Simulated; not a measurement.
No LII, 51 electrons, occupied as [Kr] 4d10 4f5.

Method: scalar-relativistic Kohn-Sham, r2SCAN, spin-polarised, spherical densities, finite nucleus; open shells are filled with parallel spins first (spin-orbit coupling, left out, can overturn this in heavy ions); meta-GGA in the generalised Kohn-Sham scheme; Fermi nuclear charge, rms radius 5.9 fm (estimated from 0.836 A^(1/3) + 0.57 fm); computed with a radial shooting solver on a logarithmic mesh with Libxc functionals.

Energy parts (eV):
total: -946946.25
kinetic: 1180754.11
electron-nucleus: -2325224.23
Hartree: 210335.76
exchange-correlation: -12811.89

Orbitals (lengths in bohr, moments of r in powers of bohr):
\begin{tabular}{lrrrrr}
orbital & occ. & eigenvalue (eV) & <r^4> & <r> & <r^2> \\ \hline
1s up & 1 & -152516.5 & 1.106e-07 & 0.01161 & 0.0001927 \\
1s down & 1 & -152516.5 & 1.106e-07 & 0.01161 & 0.0001927 \\
2s up & 1 & -31694.96 & 0.00001430 & 0.04868 & 0.002836 \\
2s down & 1 & -31694.76 & 0.00001430 & 0.04868 & 0.002835 \\
2p up & 3 & -25718.76 & 0.00001472 & 0.04690 & 0.002705 \\
2p down & 3 & -25718.45 & 0.00001472 & 0.04690 & 0.002705 \\
3s up & 1 & -10019.83 & 0.0004922 & 0.1255 & 0.01806 \\
3s down & 1 & -10007.03 & 0.0004904 & 0.1254 & 0.01803 \\
3p up & 3 & -8387.278 & 0.0006368 & 0.1319 & 0.02022 \\
3p down & 3 & -8373.061 & 0.0006342 & 0.1318 & 0.02017 \\
3d up & 5 & -7202.945 & 0.0004952 & 0.1207 & 0.01697 \\
3d down & 5 & -7191.899 & 0.0004922 & 0.1205 & 0.01691 \\
4s up & 1 & -4254.334 & 0.008091 & 0.2597 & 0.07598 \\
4s down & 1 & -4236.922 & 0.008144 & 0.2602 & 0.07623 \\
4p up & 3 & -3687.787 & 0.01107 & 0.2794 & 0.08841 \\
4p down & 3 & -3672.392 & 0.01115 & 0.2799 & 0.08873 \\
4d up & 5 & -3221.003 & 0.01209 & 0.2816 & 0.09073 \\
4d down & 5 & -3205.158 & 0.01220 & 0.2823 & 0.09114 \\
4f up & 5 & -2799.789 & 0.009359 & 0.2607 & 0.07709 \\
4f down & 0 & -2779.805 & 0.009495 & 0.2614 & 0.07758 \\
5s up & 0 & -2292.800 & 0.07625 & 0.4619 & 0.2383 \\
5s down & 0 & -2283.139 & 0.07694 & 0.4628 & 0.2393 \\
5p up & 0 & -2053.559 & 0.1032 & 0.4970 & 0.2767 \\
5p down & 0 & -2044.504 & 0.1044 & 0.4983 & 0.2782 \\
\end{tabular}

The highest occupied level is 4f up at -2799.8 eV. The electron density at the nucleus is 1.633e+07 e/bohr^3 (large components only). The spin density at the nucleus is -164.0 e/bohr^3 (1s 0.3, 2s -39.9, 3s -659.5, 4s 535.1). The density falls to 0.001 e/bohr^3 at r = 0.84 bohr. Spin moment in Bohr magnetons: 5. For comparison, the ionisation energy in NIST's Atomic Spectra Database is 2760 eV (theoretical). In exact Kohn-Sham theory the highest level is minus the ionisation energy, but local and semilocal functionals leave it too shallow, through self-interaction and a potential that decays too fast; potentials with the right tail come closer.

The run behind this took 0.2 s (wall time) on one thread (processor not recorded).
